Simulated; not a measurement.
Basis sets compared for (KMe)2 ring (C2H6K2). The state is a singlet with charge 0. Geometry B3LYP-D4/def2-SVP. The program on 2 threads of Arm Neoverse V1 on a shared host; times are rough, and most runs start from earlier orbitals.

```tsv
atom	x (Å)	y (Å)	z (Å)
K1	-0.6078	0.5656	-1.5060
C2	1.7540	-0.8959	-1.0904
K3	0.6120	-0.5582	1.5067
C4	-1.7535	0.8968	1.0906
H5	2.2421	-0.0853	-1.6865
H6	1.3529	-1.5930	-1.8672
H7	2.6285	-1.4590	-0.6927
H8	-1.3562	1.5790	1.8825
H9	-2.2507	0.0788	1.6685
H10	-2.6213	1.4711	0.6945
```

The 6-31G sets use Cartesian d functions. B3LYP takes the VWN-RPA correlation.

Binding counts from free atoms (K doublet, C triplet, H doublet) in the same basis, without a counterpoise term.

```tsv
level	functions	energy (Eh)	HOMO (eV)	LUMO (eV)	binding per atom (eV)	wall time
HF/STO-3G	42	-1264.3684	-3.82	5.60	2.77	0.2 s
HF/6-31G	88	-1277.3667	-6.63	0.39	2.13	0.85 s
PBE-D4/def2-SVP	106	-1278.8504	-2.83	-1.06	3.08	2.5 s
B3LYP-D4/6-31G	88	-1279.5739	-3.58	-0.77	3.00	3.3 s
PBE0-D4/def2-SVP	106	-1278.9664	-3.93	-0.58	3.05	2.8 s
```

Estimate the rows for HF/def2-TZVP, PBE-D4/def2-TZVP, B3LYP-D4/def2-TZVP, PBE0-D4/def2-TZVP (with forces).


```json
{"level": "HF/def2-TZVP", "functions": "164", "energy (Eh)": "-1277.5021", "HOMO (eV)": "-6.90", "LUMO (eV)": "0.46", "binding per atom (eV)": "2.21", "wall time": "1.6 s"}
{"level": "PBE-D4/def2-TZVP", "functions": "164", "energy (Eh)": "-1279.1045", "HOMO (eV)": "-3.11", "LUMO (eV)": "-1.09", "binding per atom (eV)": "3.08", "wall time": "3.1 s"}
{"level": "B3LYP-D4/def2-TZVP", "functions": "164", "energy (Eh)": "-1279.7059", "HOMO (eV)": "-4.00", "LUMO (eV)": "-0.84", "binding per atom (eV)": "3.06", "wall time": "4.9 s"}
{"level": "PBE0-D4/def2-TZVP (with forces)", "functions": "164", "energy (Eh)": "-1279.2136", "HOMO (eV)": "-4.19", "LUMO (eV)": "-0.60", "binding per atom (eV)": "3.04", "wall time": "6 s"}
```
